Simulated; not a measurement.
Reactions of `[SiH3][CH2][SbH2]`.

Program: an electronic-structure code. Geometries: PBE0-D4/def2-TZVP. ΔE: electronic, gas phase. CCSD(T)/CBS adds triple-zeta CCSD(T) − MP2 to the extrapolated MP2 energy (def2 sets, frozen cores). This one scheme is used for every species. DFT in def2-TZVPP. Elements past krypton have def2 core potentials. For As, Ga, Sb outer-core shells are correlated without core-valence functions, which leaves a few kJ/mol of doubt a bond. Scalar relativity is left out up to krypton. One conformer a species, not always the lowest.

```
                                                                     reaction  PBE-D4 (kJ/mol)  r2SCAN-D4 (kJ/mol)  ωB97M-V (kJ/mol)
            `[SiH3][CH2][SbH2]` + `C=C(O)S` → `C=C(O)[SiH3]` + `S[CH2][SbH2]`               41                  42                39
`[SiH3][CH2][SbH2]` + `C=[CH][GaH2]` → `[SiH3]/C=[CH]\[GaH2]` + `[CH3][SbH2]`                2                   3                 8
              `[SiH3][CH2][SbH2]` + `C#CCCS` → `C#CCC[SiH3]` + `S[CH2][SbH2]`               26                  27                26
         `[SiH3][CH2][SbH2]` + `Cl[SiH2]Cl` → `[SiH3]C[SiH](Cl)Cl` + `[SbH3]`              -40                 -43               -43
          `[SiH3][CH2][SbH2]` + `F[SiH2]OP` → `P[O][SbH2]` + `F[SiH2]C[SiH3]`               75                  81                84
      `[SiH3][CH2][SbH2]` + `N[SiH](O)S` → `N[SiH](O)S[SiH3]` + `[CH3][SbH2]`              -60                 -62               -59
                  `[SiH3][CH2][SbH2]` + `C=NCO` → `C=NC[O][SbH2]` + `C[SiH3]`              -23                 -27               -21
           `[SiH3][CH2][SbH2]` + `C[AsH]C` → `C[As](C)[SiH3]` + `[CH3][SbH2]`              -30                 -26               -21
                         `[SiH3][CH2][SbH2]` + H₂S → `[SH][SbH2]` + `C[SiH3]`              -68                 -69               -64
                        `[SiH3][CH2][SbH2]` + `C=N` → `C=NC[SiH3]` + `[SbH3]`               36                  38                42
```

(1) Give the CCSD(T)/CBS values in the same order. (Estimate.)

Largest T1 diagnostic: 0.015, for `P[O][SbH2]`.

## Answers

(1) The program gave: 37, 9, 27, -33, 88, -58, -19, -21, -60, 52 kJ/mol.

Wall times of runs on species here (3 to 13 atoms): PBE-D4/def2-TZVPP single point (26 runs), 0.2 to 3.9 s each; PBE0-D4/def2-TZVPP single point (26 runs), 0.25 to 6 s each; B97M-V/def2-TZVPP single point (23 runs), 0.55 to 75 s each; wB97M-V/def2-TZVPP single point (26 runs), 0.7 to 20 s each; CCSD(T)/def2-TZVPP single point (26 runs), 0.3 s to 7.4 min each; PBE0-D4/def2-TZVP vibrational analysis (23 runs), 2.9 s to 4 min each. They ran on 2 to 4 threads of various AMD EPYC and Arm Neoverse processors (where recorded). Some hosts were shared, and the program was a development build.
